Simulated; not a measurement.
Results of a calculation; reference values are marked as such.
All-electron atom: Sg IV in [Rn] 5f14 6d3.

Level of theory: scalar-relativistic Kohn-Sham, exchange-only B88, spin-unpolarised, spherical densities, finite nucleus; Fermi nuclear charge, rms radius 5.97 fm (estimated from 0.836 A^(1/3) + 0.57 fm) (a radial shooting solver on a logarithmic mesh with Libxc functionals).

Energy parts (hartree):
part                    energy
total              -40448.2072
kinetic             51249.7580
electron-nucleus  -105653.6778
Hartree             14564.6686
exchange             -608.9561

Orbitals (lengths in bohr, moments of r in powers of bohr):
orbital  occ.  eigenvalue (hartree)      <r>       <r^4>   <1/r>
1s          2             -6090.821  0.01087   8.797e-08   163.2
2s          2             -1208.108  0.04558  0.00001112   38.56
2p          6             -941.9577  0.04465  0.00001216   29.09
3s          2             -319.1854   0.1184   0.0003926   13.93
3p          6             -247.5178   0.1262   0.0005379   11.35
3d         10             -198.7050   0.1159   0.0004270   10.31
4s          2             -88.74451   0.2530    0.007440   6.108
4p          6             -65.49048   0.2796     0.01138   5.115
4d         10             -46.89074   0.2886     0.01387   4.596
4f         14             -28.82992   0.2762     0.01323   4.250
5s          2             -22.25327   0.5058      0.1137   2.865
5p          6             -14.65023   0.5793      0.2005   2.390
5d         10              -8.07935   0.6615      0.3657   2.023
5f         14              -2.06839   0.8606       1.418   1.523
6s          2              -4.30608    1.079       2.402   1.245
6p          6              -2.45191    1.359       6.315  0.9559
6d          3              -1.03237    1.996       33.24  0.6335

The highest occupied level is 6d at -28.092 eV. For comparison, the ionisation energy in NIST's Atomic Spectra Database is 35.5 eV (semi-empirical). In exact Kohn-Sham theory the highest level is minus the ionisation energy, but local and semilocal functionals leave it too shallow, through self-interaction and a potential that decays too fast; potentials with the right tail come closer.

Beside tabulated values, note that spin-unpolarised runs miss the spin-polarisation part of the exchange energy of open shells, and scalar-relativistic runs lack spin-orbit coupling.

Cost: the calculation behind this took 0.24 s (wall time) on one thread (processor not recorded).
